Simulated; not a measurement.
Tm7+, configuration [Kr] 4d10 4f11 5s2 5p2 6p1 (not the ground configuration). Method: Dirac Kohn-Sham, PBE, spin-unpolarised, spherical densities, finite nucleus; open shells are shared between the two j in proportion to 2j + 1; Fermi nuclear charge, rms radius 5.2256 fm; computed with a radial shooting solver on a logarithmic mesh with Libxc functionals.

Unscreened Slater integrals over Kohn-Sham orbitals (cm^-1). Large and small components are both included. Empty in this configuration: 5d3/2.

integral          value
F0(6p3/2,6p3/2)   77404
F2(6p3/2,6p3/2)   42317
F0(6p3/2,6p1/2)   78855
G2(6p3/2,6p1/2)   42584
F0(6p3/2,4f7/2)  102060
F2(6p3/2,4f7/2)   18955
G2(6p3/2,4f7/2)  5076.0
G4(6p3/2,4f7/2)  4822.1
F0(6p3/2,4f5/2)  102160
F2(6p3/2,4f5/2)   18775
G2(6p3/2,4f5/2)  5018.9
G4(6p3/2,4f5/2)  4766.8
F0(6p3/2,5d3/2)   90988
F2(6p3/2,5d3/2)   35947
G1(6p3/2,5d3/2)   12386
G3(6p3/2,5d3/2)   12038
F0(6p1/2,6p1/2)   80447
F0(6p1/2,4f7/2)  105620
G4(6p1/2,4f7/2)  5193.0
F0(6p1/2,4f5/2)  105730
G2(6p1/2,4f5/2)  5436.4
F0(6p1/2,5d3/2)   93763
G1(6p1/2,5d3/2)   15237
F0(4f7/2,4f7/2)  295230
F2(4f7/2,4f7/2)  142700
F4(4f7/2,4f7/2)   89991
F6(4f7/2,4f7/2)   64868
F0(4f7/2,4f5/2)  296870
F2(4f7/2,4f5/2)  143480
F4(4f7/2,4f5/2)   90481
G2(4f7/2,4f5/2)  143050
G4(4f7/2,4f5/2)   90222
G6(4f7/2,4f5/2)   65038
F0(4f7/2,5d3/2)  159440
F2(4f7/2,5d3/2)   46546
G3(4f7/2,5d3/2)   17519
G5(4f7/2,5d3/2)   13824
F0(4f5/2,4f5/2)  298540
F2(4f5/2,4f5/2)  144290
F4(4f5/2,4f5/2)   90994
F0(4f5/2,5d3/2)  159690
F2(4f5/2,5d3/2)   46121
G1(4f5/2,5d3/2)   19048
G3(4f5/2,5d3/2)   17192
F0(5d3/2,5d3/2)  128450
F2(5d3/2,5d3/2)   69289

The calculation behind this took 0.25 s of wall time on one thread (processor not recorded).
